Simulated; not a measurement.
P4+, 11 electrons, occupied as [He] 2s1 2p6 3s1 3p1 (not the ground configuration).

Calculated with a radial shooting solver on a logarithmic mesh with Libxc functionals: scalar-relativistic Kohn-Sham, PBE, spin-polarised, spherical densities, finite nucleus; open shells are filled with parallel spins first; Fermi nuclear charge, rms radius 3.1889 fm.

Energy parts (eV):
| part | energy |
|---|---|
| total | -9006.048 |
| kinetic | 9037.502 |
| electron-nucleus | -20716.595 |
| Hartree | 3236.531 |
| exchange-correlation | -563.486 |

Orbitals (lengths in bohr, moments of r in powers of bohr; r(90%) holds 90 % of the orbital's charge):
[
 {"orbital": "1s up", "occ.": "1", "eigenvalue (eV)": "-2174.566", "<r^4>": "0.0005379", "r(90%)": "0.185"},
 {"orbital": "1s down", "occ.": "1", "eigenvalue (eV)": "-2172.101", "<r^4>": "0.0005377", "r(90%)": "0.185"},
 {"orbital": "2s up", "occ.": "1", "eigenvalue (eV)": "-252.8078", "<r^4>": "0.1655", "r(90%)": "0.790"},
 {"orbital": "2s down", "occ.": "0", "eigenvalue (eV)": "-248.1472", "<r^4>": "0.1671", "r(90%)": "0.793"},
 {"orbital": "2p up", "occ.": "3", "eigenvalue (eV)": "-204.4086", "<r^4>": "0.1538", "r(90%)": "0.772"},
 {"orbital": "2p down", "occ.": "3", "eigenvalue (eV)": "-200.1025", "<r^4>": "0.1545", "r(90%)": "0.774"},
 {"orbital": "3s up", "occ.": "1", "eigenvalue (eV)": "-65.7742", "<r^4>": "10.08", "r(90%)": "2.21"},
 {"orbital": "3p up", "occ.": "1", "eigenvalue (eV)": "-54.3280", "<r^4>": "13.51", "r(90%)": "2.38"}
]

The highest occupied level is 3p up at -54.328 eV. The configuration is held as typed, so some empty levels lie below it. Spin moment in Bohr magnetons: 3. The density falls to 0.001 e/bohr^3 at r = 2.93 bohr.

Cost: the calculation behind this took 0.15 s of wall time on one thread (processor not recorded).
